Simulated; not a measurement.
Problem. The livermorium ion Lv11+ is in [Rn] 5f14 6d5. Calculated with a radial shooting solver on a logarithmic mesh with Libxc functionals: scalar-relativistic Kohn-Sham, PBEsol, spin-polarised, spherical densities, finite nucleus; Fermi nuclear charge, rms radius of each element as measured or else 0.836 A^(1/3) + 0.57 fm. Open shells are filled with parallel spins first. One electron is removed from 5f, 6s, 6p, 6d in turn, with full relaxation. Which removal costs least, and what does each cost?

Solution. 6d 185.68 eV; 6p 258.42 eV; 5f 302.37 eV; 6s 361.81 eV. The 6d electron leaves first.

Run times: 5 timed runs behind this took 0.39 s of wall time each, on one thread (processor not recorded).
